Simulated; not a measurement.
Reactions of H5NO2Si, SMILES `N[SiH](O)O`.

Calculated with an electronic-structure code (gas phase, PBE0-D4/def2-TZVP geometries, no zero-point term in ΔE). CCSD(T)/CBS adds triple-zeta CCSD(T) − MP2 to the extrapolated MP2 energy (def2 sets, frozen cores). This one scheme is used for every species. Functionals use def2-TZVPP. B3LYP here is the variant with VWN-RPA as its local correlation; programs differ in this. For Br, Ge outer-core shells are correlated without core-valence functions, which leaves a few kJ/mol of doubt a bond. Scalar relativity is left out up to krypton. One conformer a species, not always the lowest.

```
                                                                    reaction  CCSD(T)/CBS(def2) (kJ/mol)
                       `N[SiH](O)O` + `C[SiH2]N` → `C[SiH2]N[SiH](O)O` + NH₃                         -15
                                     `N[SiH](O)O` + H₂S → `N[SiH](O)S` + H₂O                          48
       `N[SiH](O)O` + `CC#[C][GeH2][NH2]` → `[NH2][GeH2][SiH](N)O` + `CC#CO`                         248
                         `N[SiH](O)O` + `COB(N)N` → `CO[SiH](N)O` + `NB(N)O`                           ?
                         `N[SiH](O)O` + `CC[Si]S` → `CC[SiH](O)O` + `N[Si]S`                           ?
`N[SiH](O)O` + `C[Si@H](N)[Si@@H](N)F` → `N[SiH](F)[Si](N)(O)O` + `C[SiH2]N`                           3
                    `N[SiH](O)O` + `C=C(C=N)OC` → `CO[Si](N)(O)O` + `C=CC=N`                           ?
             `N[SiH](O)O` + `BC(=C)[SiH2]C` → `C[SiH2][SiH](N)O` + `BC(=C)O`                         188
                                    `N[SiH](O)O` + HBr → `N[SiH](O)Br` + H₂O                           5
                       `N[SiH](O)O` + `N[SiH2]F` → `O[SiH](O)N[SiH2]F` + NH₃                          -9
```

Q: Fill in the missing values. (Estimate.)

A: Computed: `N[SiH](O)O` + `COB(N)N` → `CO[SiH](N)O` + `NB(N)O`: +4.8 kJ/mol; `N[SiH](O)O` + `CC[Si]S` → `CC[SiH](O)O` + `N[Si]S`: -46.9 kJ/mol; `N[SiH](O)O` + `C=C(C=N)OC` → `CO[Si](N)(O)O` + `C=CC=N`: -166.6 kJ/mol.

Largest T1 diagnostic: 0.014, for `N[Si]S`.

Wall times of runs on species here (2 to 15 atoms): PBE0-D4/def2-TZVPP single point (28 runs), 0.2 to 15 s each on 2 to 4 threads, plus one NVIDIA H100 GPU for 6 of the runs; CCSD(T)/def2-TZVPP single point (28 runs), 0.3 s to 9.9 min each on 2 to 4 threads, plus one NVIDIA H100 GPU for 8 of the runs; PBE0-D4/def2-TZVP relaxation (28 runs), 0.6 to 95 s each on 2 to 4 threads, plus one NVIDIA H100 GPU for 6 of the runs; PBE0-D4/def2-TZVP vibrational analysis (20 runs), 0.8 s to 6.8 min each on 2 to 4 threads. They ran on various AMD EPYC, Arm Neoverse and Intel Xeon processors (where recorded). Some hosts and some GPUs were shared, and the program was a development build.
